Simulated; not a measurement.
Results of a calculation; reference values are marked as such.
Initial-state core-level shifts of neutral thorium when its valence configuration changes from [Rn] 6d2 7s2. Level of theory: scalar-relativistic Kohn-Sham, PBE, spin-unpolarised, spherical densities, finite nucleus; Fermi nuclear charge, rms radius 5.7848 fm (a radial shooting solver on a logarithmic mesh with Libxc functionals). Shifts are changes of the shell-averaged eigenvalues in eV (positive: less bound); the change of the density at the nucleus, which sets a Mossbauer isomer shift, is in e/bohr^3, on a base of 5.728e+06.

5f0.5 6d1.5 7s2: 2p +2.154; 4f +2.318; 5s +2.264; 5d +2.066; density at nucleus -49.0
6d2 7s1 7p1: 2p -1.334; 4f -1.340; 5s -1.338; 5d -1.329; density at nucleus -125.6
5f1 6d1 7s2: 2p +4.104; 4f +4.415; 5s +4.325; 5d +3.962; density at nucleus -93.5
6d3 7s1: 2p +1.082; 4f +1.067; 5s +1.060; 5d +1.068; density at nucleus -149.1
5f0.5 6d3.5: 2p +3.863; 4f +4.000; 5s +3.942; 5d +3.773; density at nucleus -312.8
5f1 6d1 7s1 7p1: 2p +2.815; 4f +3.127; 5s +3.038; 5d +2.676; density at nucleus -206.6
5f1 6d2 7s1: 2p +4.887; 4f +5.180; 5s +5.091; 5d +4.748; density at nucleus -223.8
6d1 7s2 7p1: 2p -2.626; 4f -2.609; 5s -2.592; 5d -2.587; density at nucleus +44.6
6d1.5 7s2 7p0.5: 2p -1.300; 4f -1.293; 5s -1.286; 5d -1.284; density at nucleus +21.9

Time and hardware: 10 timed runs behind this took 0.15 to 0.18 s of wall time each (median 0.17 s), on one thread (processor not recorded).
